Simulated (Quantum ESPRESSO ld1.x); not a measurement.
ld1.x (Quantum ESPRESSO 7.5) input

```
 &input
    atom='Cm',
    iswitch=1,
    rel=2,
    dft='PW91',
    config='[Rn] 5f7 7s1.75 6d0.25 7p0 6f0 7d0',
    rel_dist='average',
    lsmall=.true.,
    prefix='ld1',
    max_out_wfc=37,
    file_charge='ld1.rho',
 /
```

Command: `OMP_NUM_THREADS=1 ld1.x < ld1.in > ld1.out`

Standard output:

```
     Program LD1 v.7.5 starts

     --------------------------- All-electron run ----------------------------

     dirac relativistic calculation

     atomic number is 96.00
     dft =PW91   lsd =0 sic =0 latt =0  beta=0.20 tr2=1.0E-14
     Exchange-correlation= PW91
                           (   1   4   2   2   0   0   0)
     mesh =2147 r(mesh) =  99.84828 a.u. xmin = -8.00 dx = 0.00800
     1 Ry =  13.60569312 eV, c = 137.03599908

     n l j   nl                  e(Ry)          e(Ha)          e(eV)
     Spin orbit split results
     1 0 0.5 1S 1( 2.00)     -9456.2582     -4728.1291   -128658.9469
     2 0 0.5 2S 1( 2.00)     -1795.6827      -897.8414    -24431.5082
     2 1 0.5 2P 1( 2.00)     -1733.1939      -866.5969    -23581.3037
     2 1 1.5 2P 1( 4.00)     -1384.3934      -692.1967    -18835.6318
     3 0 0.5 3S 1( 2.00)      -460.0168      -230.0084     -6258.8468
     3 1 0.5 3P 1( 2.00)      -431.7418      -215.8709     -5874.1459
     3 1 1.5 3P 1( 4.00)      -350.4622      -175.2311     -4768.2812
     4 0 0.5 4S 1( 2.00)      -120.7015       -60.3507     -1642.2274
     4 1 0.5 4P 1( 2.00)      -107.8285       -53.9142     -1467.0810
     4 1 1.5 4P 1( 4.00)       -86.1809       -43.0905     -1172.5513
     3 2 1.5 3D 1( 4.00)      -306.7161      -153.3580     -4173.0848
     3 2 2.5 3D 1( 6.00)      -290.6573      -145.3287     -3954.5942
     5 0 0.5 5S 1( 2.00)       -27.9212       -13.9606      -379.8876
     5 1 0.5 5P 1( 2.00)       -22.7690       -11.3845      -309.7887
     5 1 1.5 5P 1( 4.00)       -17.3751        -8.6876      -236.4008
     4 2 1.5 4D 1( 4.00)       -66.0080       -33.0040      -898.0841
     4 2 2.5 4D 1( 6.00)       -62.0916       -31.0458      -844.7986
     6 0 0.5 6S 1( 2.00)        -4.6483        -2.3242       -63.2437
     5 2 1.5 5D 1( 4.00)        -9.8794        -4.9397      -134.4158
     5 2 2.5 5D 1( 6.00)        -9.0748        -4.5374      -123.4686
     4 3 2.5 4F 1( 6.00)       -35.5297       -17.7649      -483.4063
     4 3 3.5 4F 1( 8.00)       -34.4723       -17.2362      -469.0196
     6 1 0.5 6P 1( 2.00)        -3.1240        -1.5620       -42.5042
     6 1 1.5 6P 1( 4.00)        -2.2438        -1.1219       -30.5288
     5 3 2.5 5F 1( 3.00)        -1.0925        -0.5463       -14.8644
     5 3 3.5 5F 1( 4.00)        -0.9893        -0.4947       -13.4606
     7 0 0.5 7S 1( 1.75)        -0.7649        -0.3824       -10.4069
     6 2 1.5 6D 1( 0.10)        -0.6597        -0.3298        -8.9755
     6 2 2.5 6D 1( 0.15)        -0.6055        -0.3028        -8.2389
     7 1 0.5 7P 1( 0.00)        -0.4930        -0.2465        -6.7075
     7 1 1.5 7P 1( 0.00)        -0.4069        -0.2034        -5.5358
     6 3 2.5 6F 1( 0.00)        -0.0826        -0.0413        -1.1239
     6 3 3.5 6F 1( 0.00)        -0.0822        -0.0411        -1.1186
     7 2 1.5 7D 1( 0.00)        -0.1616        -0.0808        -2.1992
     7 2 2.5 7D 1( 0.00)        -0.1541        -0.0770        -2.0960
     Averaged results
     1 0     1S 1( 2.00)     -9456.2582     -4728.1291   -128658.9469
     2 0     2S 1( 2.00)     -1795.6827      -897.8414    -24431.5082
     2 1     2P 1( 6.00)     -1500.6602      -750.3301    -20417.5225
     3 0     3S 1( 2.00)      -460.0168      -230.0084     -6258.8468
     3 1     3P 1( 6.00)      -377.5554      -188.7777     -5136.9028
     4 0     4S 1( 2.00)      -120.7015       -60.3507     -1642.2274
     4 1     4P 1( 6.00)       -93.3968       -46.6984     -1270.7279
     3 2     3D 1(10.00)      -297.0808      -148.5404     -4041.9905
     5 0     5S 1( 2.00)       -27.9212       -13.9606      -379.8876
     5 1     5P 1( 6.00)       -19.1731        -9.5866      -260.8634
     4 2     4D 1(10.00)       -63.6581       -31.8291      -866.1128
     6 0     6S 1( 2.00)        -4.6483        -2.3242       -63.2437
     5 2     5D 1(10.00)        -9.3966        -4.6983      -127.8474
     4 3     4F 1(14.00)       -34.9255       -17.4627      -475.1853
     6 1     6P 1( 6.00)        -2.5372        -1.2686       -34.5206
     5 3     5F 1( 7.00)        -1.0336        -0.5168       -14.0622
     7 0     7S 1( 1.75)        -0.7649        -0.3824       -10.4069
     6 2     6D 1( 0.25)        -0.6272        -0.3136        -8.5335
     7 1     7P 1( 0.00)        -0.4356        -0.2178        -5.9264
     6 3     6F 1( 0.00)        -0.0824        -0.0412        -1.1208
     7 2     7D 1( 0.00)        -0.1571        -0.0785        -2.1373

     final scf error:  9.6E-15 reached in  41 iterations

     Etot =  -62737.249853 Ry,  -31368.624926 Ha, -853583.768880 eV

     Ekin =   79014.737893 Ry,   39507.368947 Ha, 1075050.275969 eV
     Encl = -163878.855452 Ry,  -81939.427726 Ha,-2229685.416634 eV
     Eh   =   23168.487497 Ry,   11584.243749 Ha,  315223.331012 eV
     Exc  =   -1041.619791 Ry,    -520.809895 Ha,  -14171.959227 eV

     normalization and overlap integrals

     s(1S/1S) =  1.000000  <r> =   0.0128  <r2> =    0.0002  r(max) =   0.0075
     s(1S/2S) = -0.000000
     s(1S/3S) = -0.000000
     s(1S/4S) =  0.000000
     s(1S/5S) = -0.000000
     s(1S/6S) = -0.000000
     s(1S/7S) = -0.000000
     s(2S/2S) =  1.000000  <r> =   0.0528  <r2> =    0.0034  r(max) =   0.0450
     s(2S/3S) = -0.000000
     s(2S/4S) = -0.000000
     s(2S/5S) =  0.000000
     s(2S/6S) =  0.000000
     s(2S/7S) =  0.000000
     s(2P/2P) =  1.000000  <r> =   0.0425  <r2> =    0.0023  r(max) =   0.0327
     s(2P/3P) =  0.000000
     s(2P/4P) =  0.000000
     s(2P/5P) =  0.000000
     s(2P/6P) =  0.000000
     s(2P/7P) =  0.000000
     s(2P/2P) =  1.000000  <r> =   0.0533  <r2> =    0.0035  r(max) =   0.0416
     s(2P/3P) =  0.000000
     s(2P/4P) =  0.000000
     s(2P/5P) =  0.000000
     s(2P/6P) =  0.000000
     s(2P/7P) =  0.000000
     s(3S/3S) =  1.000000  <r> =   0.1378  <r2> =    0.0219  r(max) =   0.1284
     s(3S/4S) =  0.000000
     s(3S/5S) =  0.000000
     s(3S/6S) =  0.000000
     s(3S/7S) =  0.000000
     s(3P/3P) =  1.000000  <r> =   0.1292  <r2> =    0.0196  r(max) =   0.1186
     s(3P/4P) =  0.000000
     s(3P/5P) =  0.000000
     s(3P/6P) =  0.000000
     s(3P/7P) =  0.000000
     s(3P/3P) =  1.000000  <r> =   0.1486  <r2> =    0.0257  r(max) =   0.1369
     s(3P/4P) =  0.000000
     s(3P/5P) =  0.000000
     s(3P/6P) =  0.000000
     s(3P/7P) =  0.000000
     s(4S/4S) =  1.000000  <r> =   0.2984  <r2> =    0.1007  r(max) =   0.2858
     s(4S/5S) =  0.000000
     s(4S/6S) =  0.000000
     s(4S/7S) =  0.000000
     s(4P/4P) =  1.000000  <r> =   0.2961  <r2> =    0.1000  r(max) =   0.2813
     s(4P/5P) =  0.000000
     s(4P/6P) =  0.000000
     s(4P/7P) =  0.000000
     s(4P/4P) =  1.000000  <r> =   0.3337  <r2> =    0.1265  r(max) =   0.3172
     s(4P/5P) =  0.000000
     s(4P/6P) =  0.000000
     s(4P/7P) =  0.000000
     s(3D/3D) =  1.000000  <r> =   0.1278  <r2> =    0.0192  r(max) =   0.1060
     s(3D/4D) =  0.000000
     s(3D/5D) =  0.000000
     s(3D/6D) =  0.000000
     s(3D/7D) =  0.000000
     s(3D/3D) =  1.000000  <r> =   0.1334  <r2> =    0.0208  r(max) =   0.1103
     s(3D/4D) = -0.000000
     s(3D/5D) = -0.000000
     s(3D/6D) =  0.000000
     s(3D/7D) =  0.000000
     s(5S/5S) =  1.000000  <r> =   0.6134  <r2> =    0.4209  r(max) =   0.5872
     s(5S/6S) =  0.000000
     s(5S/7S) =  0.000000
     s(5P/5P) =  1.000000  <r> =   0.6350  <r2> =    0.4530  r(max) =   0.6015
     s(5P/6P) =  0.000000
     s(5P/7P) =  0.000000
     s(5P/5P) =  1.000000  <r> =   0.7148  <r2> =    0.5735  r(max) =   0.6728
     s(5P/6P) =  0.000000
     s(5P/7P) =  0.000000
     s(4D/4D) =  1.000000  <r> =   0.3287  <r2> =    0.1245  r(max) =   0.3047
     s(4D/5D) =  0.000000
     s(4D/6D) =  0.000000
     s(4D/7D) =  0.000000
     s(4D/4D) =  1.000000  <r> =   0.3397  <r2> =    0.1327  r(max) =   0.3146
     s(4D/5D) = -0.000000
     s(4D/6D) = -0.000000
     s(4D/7D) = -0.000000
     s(6S/6S) =  1.000000  <r> =   1.3453  <r2> =    2.0221  r(max) =   1.2357
     s(6S/7S) =  0.000000
     s(5D/5D) =  1.000000  <r> =   0.7895  <r2> =    0.7079  r(max) =   0.7172
     s(5D/6D) =  0.000000
     s(5D/7D) =  0.000000
     s(5D/5D) =  1.000000  <r> =   0.8171  <r2> =    0.7583  r(max) =   0.7406
     s(5D/6D) = -0.000000
     s(5D/7D) = -0.000000
     s(4F/4F) =  1.000000  <r> =   0.3250  <r2> =    0.1232  r(max) =   0.2639
     s(4F/5F) =  0.000000
     s(4F/6F) =  0.000000
     s(4F/4F) =  1.000000  <r> =   0.3303  <r2> =    0.1271  r(max) =   0.2681
     s(4F/5F) = -0.000000
     s(4F/6F) = -0.000000
     s(6P/6P) =  1.000000  <r> =   1.4977  <r2> =    2.5222  r(max) =   1.3386
     s(6P/7P) =  0.000000
     s(6P/6P) =  1.000000  <r> =   1.7462  <r2> =    3.4348  r(max) =   1.5460
     s(6P/7P) = -0.000000
     s(5F/5F) =  1.000000  <r> =   1.2052  <r2> =    1.7793  r(max) =   0.9118
     s(5F/6F) = -0.000000
     s(5F/5F) =  1.000000  <r> =   1.2430  <r2> =    1.9025  r(max) =   0.9265
     s(5F/6F) =  0.000000
     s(7S/7S) =  1.000000  <r> =   3.4892  <r2> =   13.6384  r(max) =   3.0761
     s(6D/6D) =  1.000000  <r> =   2.6750  <r2> =    8.3607  r(max) =   2.0952
     s(6D/7D) =  0.000000
     s(6D/6D) =  1.000000  <r> =   2.8293  <r2> =    9.3585  r(max) =   2.2159
     s(6D/7D) =  0.000000
     s(7P/7P) =  1.000000  <r> =   4.2912  <r2> =   20.7087  r(max) =   3.7272
     s(7P/7P) =  1.000000  <r> =   4.9312  <r2> =   27.2256  r(max) =   4.3045
     s(6F/6F) =  1.000000  <r> =  10.3590  <r2> =  127.7449  r(max) =   7.4161
     s(6F/6F) =  1.000000  <r> =  10.4415  <r2> =  129.7344  r(max) =   7.4757
     s(7D/7D) =  1.000000  <r> =   7.7644  <r2> =   68.3943  r(max) =   7.0122
     s(7D/7D) =  1.000000  <r> =   8.0210  <r2> =   73.2549  r(max) =   7.1253

     ------------------------ End of All-electron run ------------------------
```

Run on one thread of a shared host, so times are rough (Intel(R) Xeon(R) Processor @ 2.60GHz): 0.96 s of CPU time, 2.7 s wall, 41 iterations on 2147 mesh points.
